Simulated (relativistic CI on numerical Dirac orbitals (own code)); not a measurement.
**Electric-dipole transitions in Ts69+**

These numbers are calculated, not measured: Dirac-Coulomb-Breit CI, orbitals from a KLI potential per configuration, QED by a radiative potential, unscaled Slater integrals (own radial code, finite nucleus).

Configurations in the expansion (outside the closed core [Ar] 3d10): 4s2 4p6 4d10 4f2, 4s2 4p6 4d9 4f3, 4s2 4p6 4d10 4f 5s, 4s2 4p5 4d10 4f3, 4s2 4p6 4d10 5s2, 4s2 4p6 4d10 4f 5p, 4s2 4p6 4d9 4f2 5s, 4s 4p6 4d10 4f3, 4s2 4p6 4d10 5s 5p, 4s2 4p6 4d10 4f 5d, 4s2 4p6 4d9 4f2 5p, 4s2 4p6 4d10 4f 5f, 4s2 4p6 4d10 4f 5g, 4s2 4p6 4d10 5p 5d, 4s2 4p5 4d10 4f2 5s, 4s2 4p6 4d10 4f 6s, 4s2 4p6 4d10 4f 6p, 4s2 4p6 4d10 4f 6d, 4s2 4p6 4d10 4f 6g, 4s 4p6 4d10 4f 5s2, 4s2 4p6 4d10 4f 7s, 4s2 4p6 4d10 5s 5d, 4s2 4p6 4d9 5s2 5d, 4s2 4p6 4d10 5p2, 4s2 4p6 4d9 5s 5p2, 4s2 4p6 4d10 5d2, 4s2 4p6 4d9 5s 5d2. Double excitations out of closed p, d and f shells are left out; levels of such configurations are missing from the list, as are those of other unlisted configurations, and high levels can miss mixing partners.

| λ vac (nm) | Lower | Upper | A (s⁻¹) | E lower (eV) | E upper (eV) |
| --- | --- | --- | --- | --- | --- |
| 1.8397 | 4s2 4p6 4d10 4f2 3H_4 [1] | 4s2 4p6 4d9 4f3 3G°_3 [265] | 1.54e+13 | 0.000 | 673.951 |
| 1.8399 | 4s2 4p6 4d10 4f2 1G_4 [5] | 4s2 4p6 4d9 4f3 3D°_3 [329] | 9.11e+12 | 60.464 | 734.341 |
| 1.8424 | 4s2 4p6 4d10 4f2 3H_5 [4] | 4s2 4p6 4d9 4f3 3G°_4 [321] | 8.91e+12 | 56.977 | 729.931 |
| 1.8476 | 4s2 4p6 4d10 4f2 1I_6 [7] | 4s2 4p6 4d9 4f3 1H°_5 [339] | 1.15e+13 | 69.659 | 740.727 |
| 1.8547 | 4s2 4p6 4d10 4f2 3H_6 [10] | 4s2 4p6 4d9 4f3 3G°_5 [377] | 1.50e+13 | 117.928 | 786.412 |
| 1.8594 | 4s2 4p6 4d10 4f2 1I_6 [7] | 4s2 4p6 4d9 4f3 1I°_6 [334] | 1.09e+13 | 69.659 | 736.467 |
| 1.8599 | 4s2 4p6 4d10 4f2 3H_5 [4] | 4s2 4p6 4d9 4f3 3G°_4 [304] | 5.48e+12 | 56.977 | 723.591 |
| 1.8605 | 4s2 4p6 4d10 4f2 3H_5 [4] | 4s2 4p6 4d9 4f3 3H°_5 [303] | 8.73e+12 | 56.977 | 723.364 |
| 1.8628 | 4s2 4p6 4d10 4f2 1I_6 [7] | 4s2 4p6 4d9 4f3 1I°_6 [332] | 5.97e+12 | 69.659 | 735.245 |
| 1.8728 | 4s2 4p6 4d10 4f2 3F_4 [11] | 4s2 4p6 4d9 4f3 3F°_4 [372] | 1.01e+13 | 119.382 | 781.394 |
| 1.8732 | 4s2 4p6 4d10 4f2 3H_6 [10] | 4s2 4p6 4d9 4f3 3H°_6 [369] | 1.57e+13 | 117.928 | 779.800 |
| 1.8796 | 4s2 4p6 4d10 4f2 3H_4 [1] | 4s2 4p6 4d9 4f3 3H°_4 [248] | 1.56e+13 | 0.000 | 659.631 |
| 1.8900 | 4s2 4p6 4d10 4f2 3F_4 [11] | 4s2 4p6 4d9 4f3 3G°_5 [367] | 1.19e+13 | 119.382 | 775.372 |
| 1.8986 | 4s2 4p6 4d10 4f2 3H_6 [10] | 4s2 4p6 4d9 4f3 3I°_7 [363] | 9.77e+12 | 117.928 | 770.968 |
| 1.9284 | 4s2 4p6 4d10 4f2 3H_5 [4] | 4s2 4p6 4d9 4f3 3I°_6 [286] | 4.11e+12 | 56.977 | 699.899 |
| 1.9316 | 4s2 4p6 4d10 4f2 3F_2 [2] | 4s2 4p6 4d9 4f3 3F°_2 [244] | 1.04e+13 | 7.375 | 649.257 |
| 1.9427 | 4s2 4p6 4d10 4f2 1I_6 [7] | 4s2 4p6 4d9 4f3 1K°_7 [289] | 5.36e+12 | 69.659 | 707.881 |
| 2.0044 | 4s2 4p6 4d10 4f2 3H_4 [1] | 4s2 4p6 4d9 4f3 3I°_5 [225] | 3.91e+12 | 0.000 | 618.545 |
| 2.3382 | 4s2 4p6 4d10 4f2 3H_4 [1] | 4s2 4p6 4d9 4f3 3I°_5 [99] | 5.15e+12 | 0.000 | 530.252 |
| 2.3888 | 4s2 4p6 4d10 4f2 3H_4 [1] | 4s2 4p6 4d9 4f3 3H°_4 [94] | 2.94e+12 | 0.000 | 519.021 |

Terms are leading LS components. Brackets give the number of a level in order of energy, since labels repeat. The list gives strong lines, with weight on those to low levels, without lines whose two gauges differ by over a factor of 2.5, among the lowest 400 of 2106 levels, so that lines to higher ones, which can be the strongest, are missing. Levels whose partners in the same complex of configurations lie outside the list can be far off, and so can their lines. Rates are taken at the computed energies, electric ones in the length gauge.

At this charge energies of transitions that change n are usually good to better than 1 %, and those within a shell (Δn = 0) to a few per cent.

LS names give the leading component of a level, which can be under half, so a name can repeat, a term be missing and a line seem to break the LS rules.

Run time: the run behind this needed 4.2 s of wall time on one thread of Intel Xeon Platinum 8223CL (Skylake/Cascade Lake). The host was shared with other jobs, which can slow a run.
